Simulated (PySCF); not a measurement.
C2H3S (SMILES [CH-]1CS1), charge -1, singlet, at a GFN2-xTB geometry (in this run its highest filled SCF level lies above zero, so its values depend strongly on the basis, on diffuse functions most of all); R2SCAN/cc-pVDZ in PySCF.

PySCF was given this input:
```python
from pyscf import gto, scf, dft

mol = gto.M(
    atom='''
C    -0.08006124   -0.81117984   -0.86736060
S    -0.01910505   -0.02765062    0.83476936
C    -0.01840078    0.66796604   -0.83271756
H     0.96693948   -1.19518896   -1.04221518
H     0.86871850    1.27326695   -1.08423864
H    -0.93920506    1.22361479   -1.02938693
''',
    basis='cc-pvdz',
    charge=-1,
    verbose=4,
)

mf = dft.RKS(mol)
mf.xc = 'r2scan'
mf.grids.atom_grid = (99, 590)
mf.grids.prune = None
mf.kernel()
```

Q: Predict the main parts of the log of this PySCF run.

A: 
```
PySCF version 2.14.0

[INPUT] verbose = 4
[INPUT] num. atoms = 6
[INPUT] num. electrons = 32
[INPUT] charge = -1
[INPUT] spin (= nelec alpha-beta = 2S) = 0
[INPUT] symmetry False subgroup None
[INPUT] Mole.unit = angstrom
[INPUT] Symbol           X                Y                Z      unit          X                Y                Z       unit  Magmom
[INPUT]  1 C     -0.080061240000  -0.811179840000  -0.867360600000 AA   -0.151293816793  -1.532907735369  -1.639073985238 Bohr   0.0
[INPUT]  2 S     -0.019105050000  -0.027650620000   0.834769360000 AA   -0.036103312096  -0.052252098974   1.577485467578 Bohr   0.0
[INPUT]  3 C     -0.018400780000   0.667966040000  -0.832717560000 AA   -0.034772434678   1.262272876110  -1.573608127516 Bohr   0.0
[INPUT]  4 H      0.966939480000  -1.195188960000  -1.042215180000 AA    1.827250796229  -2.258579801504  -1.969501253064 Bohr   0.0
[INPUT]  5 H      0.868718500000   1.273266950000  -1.084238640000 AA    1.641640044343   2.406125818960  -2.048914083271 Bohr   0.0
[INPUT]  6 H     -0.939205060000   1.223614790000  -1.029386930000 AA   -1.774840338206   2.312296835067  -1.945259373907 Bohr   0.0

nuclear repulsion = 92.0632484860248
number of shells = 24
number of NR pGTOs = 114
number of NR cGTOs = 61
basis = cc-pvdz
ecp = {}

******** <class 'pyscf.dft.rks.RKS'> ********
method = RKS
initial guess = minao
damping factor = 0
level_shift factor = 0
DIIS = <class 'pyscf.scf.diis.CDIIS'>
diis_start_cycle = 1
diis_space = 8
diis_damp = 0
SCF conv_tol = 1e-09
SCF conv_tol_grad = None
SCF max_cycles = 50
direct_scf = True
direct_scf_tol = 1e-13
XC library pyscf.dft.libxc version 7.1.2
    S. Lehtola, C. Steigemann, M. J. T. Oliveira, and M. A. L. Marques,  SoftwareX 7, 1–5 (2018)
XC functionals = r2scan
    J. W. Furness, A. D. Kaplan, J. Ning, J. P. Perdew, and J. Sun,  J. Phys. Chem. Lett. 11, 8208–8215 (2020)
    J. W. Furness, A. D. Kaplan, J. Ning, J. P. Perdew, and J. Sun,  J. Phys. Chem. Lett. 11, 9248–9248 (2020)
    J. W. Furness, A. D. Kaplan, J. Ning, J. P. Perdew, and J. Sun,  J. Phys. Chem. Lett. 11, 8208–8215 (2020)
    J. W. Furness, A. D. Kaplan, J. Ning, J. P. Perdew, and J. Sun,  J. Phys. Chem. Lett. 11, 9248–9248 (2020)
radial grids:
    Treutler-Ahlrichs [JCP 102, 346 (1995); DOI:10.1063/1.469408] (M4) radial grids

becke partition: Becke, JCP 88, 2547 (1988); DOI:10.1063/1.454033
pruning grids: None
grids dens level: 3
symmetrized grids: False
atomic radii adjust function: <function treutler_atomic_radii_adjust>
User specified grid scheme (99, 590)
small_rho_cutoff = 0
Set gradient conv threshold to 3.16228e-05
Initial guess from minao.
tot grids = 350464
init E= -476.22863225645
  HOMO = -0.226383542131594  LUMO = -0.0596663829732087  gap/eV = 4.53660
cycle= 1 E= -475.983965335179  delta_E= 0.245  |g|= 0.464  |ddm|= 2.42
  HOMO = 0.205317724420363  LUMO = 0.279505295199527  gap/eV = 2.01875
cycle= 2 E= -475.888547294417  delta_E= 0.0954  |g|= 0.736  |ddm|= 1.82
  HOMO = 0.100494892630694  LUMO = 0.238595039673634  gap/eV = 3.75790
cycle= 3 E= -476.049903998574  delta_E= -0.161  |g|= 0.136  |ddm|= 1.26
  HOMO = 0.0952975402499345  LUMO = 0.22793867901377  gap/eV = 3.60935
cycle= 4 E= -476.055684925916  delta_E= -0.00578  |g|= 0.0378  |ddm|= 0.22
  HOMO = 0.0941294573320417  LUMO = 0.227374428816433  gap/eV = 3.62578
cycle= 5 E= -476.056119772419  delta_E= -0.000435  |g|= 0.0122  |ddm|= 0.0594
  HOMO = 0.0936550414912567  LUMO = 0.227627083599346  gap/eV = 3.64556
cycle= 6 E= -476.056156563345  delta_E= -3.68e-05  |g|= 0.00488  |ddm|= 0.0159
  HOMO = 0.0937692665618028  LUMO = 0.227332120077383  gap/eV = 3.63443
cycle= 7 E= -476.056162882021  delta_E= -6.32e-06  |g|= 0.000629  |ddm|= 0.00523
  HOMO = 0.0937086167360182  LUMO = 0.227311130945631  gap/eV = 3.63551
cycle= 8 E= -476.056163002252  delta_E= -1.2e-07  |g|= 0.000168  |ddm|= 0.00107
  HOMO = 0.0936893385436601  LUMO = 0.227293089849766  gap/eV = 3.63554
cycle= 9 E= -476.056163011285  delta_E= -9.03e-09  |g|= 3.64e-05  |ddm|= 0.00032
  HOMO = 0.0936862024434433  LUMO = 0.227289629536124  gap/eV = 3.63553
cycle= 10 E= -476.056163011706  delta_E= -4.21e-10  |g|= 1.01e-05  |ddm|= 7.82e-05
  HOMO = 0.0936864346392858  LUMO = 0.227289917713196  gap/eV = 3.63554
Extra cycle  E= -476.056163011698  delta_E= 8.87e-12  |g|= 1.12e-05  |ddm|= 3.22e-05
converged SCF energy = -476.056163011698
```
